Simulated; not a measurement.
Results of a calculation; reference values are marked as such.
Neutral rutherfordium inside a hard spherical wall (all orbitals vanish at R), configuration held at [Rn] 5f14 6d2 7s2 and not refilled when levels cross. Code: a radial shooting solver on a logarithmic mesh with Libxc functionals. Model: scalar-relativistic Kohn-Sham, r2SCAN, spin-unpolarised, spherical densities, finite nucleus; meta-GGA in the generalised Kohn-Sham scheme; Fermi nuclear charge, rms radius 5.95 fm (estimated from 0.836 A^(1/3) + 0.57 fm). Eigenvalues in eV, with the zero of energy where the potential of the charges vanishes at infinity; a dash marks a level that is unbound or too diffuse for the functional's potential to be trusted. A positive occupied level is held by the wall or, in an anion where self-interaction has pushed it up, behind a barrier. The pressure on the wall is -dE/dV.

R (bohr)	E (hartree)	kinetic (hartree)	e(6p)	e(5f)	e(7s)	e(6d)	e(7p, empty)	e(7d, empty)	pressure (GPa)
free	-38465.6183	48113.784	-34.440	-17.958	-5.974	-2.052	-1.009	-	0
20	-38465.6183	48113.784	-34.440	-17.958	-5.974	-2.052	-1.009	0.923	< 0.0001
10	-38465.6173	48113.792	-34.337	-17.853	-5.906	-1.964	-0.773	3.767	0.0244
7	-38465.5944	48113.950	-33.446	-16.934	-5.231	-1.178	0.768	9.238	1.25
5	-38465.3972	48114.948	-30.355	-13.669	-1.818	1.925	7.263	22.992	23.9
3.5	-38464.1640	48120.287	-22.936	-5.343	12.984	11.770	31.958	62.211	399
2.5	-38457.8486	48146.922	-2.589	16.343	67.407	41.779	108.12	161.92	5700

Time and hardware: 7 timed runs behind this needed 0.18 to 0.2 s of wall time each (median 0.19 s), on one thread (processor not recorded).
